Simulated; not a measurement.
Basis-set extrapolation for CH₈B₂OSi (PBE0-D4/def2-TZVP geometry, frozen core, the Gaussian-basis code of the program). Multiplicity 1, RHF reference.

```
                      def2-TZVPP   def2-QZVPP
                 HF  -455.765487  -455.782579
    MP2 correlation    -0.761803    -0.814440
CCSD(T) correlation    -0.847310      not run
```

Energies in hartree. Use E(X) = E(∞) + A·exp(−7.88·√X) for Hartree–Fock and E(X) = E(∞) + B·X^(−2.97) for correlation, with X = 3 and 4, and add CCSD(T) minus MP2 of the smaller set to the MP2 limit.

What is the CCSD(T) energy at the basis-set limit?

HF limit: -455.782579 + (-0.017092) × 0.13774 = -455.78493. MP2 limit: -0.814440 + (-0.052637) × 0.74074 = -0.85343. Higher-order term: -0.847310 − (-0.761803) = -0.08551. Total: -456.72387 hartree, 3.02 eV below CCSD(T)/def2-TZVPP.

Wall-clock times of runs on this molecule (13 atoms): PBE0-D4/def2-TZVPP single point, 3.5 s; CCSD(T)/def2-TZVPP single point, 2 min. They ran on 4 threads of Intel Xeon Platinum 8259CL. The hosts were shared, so the times are rough. The program was a development build.
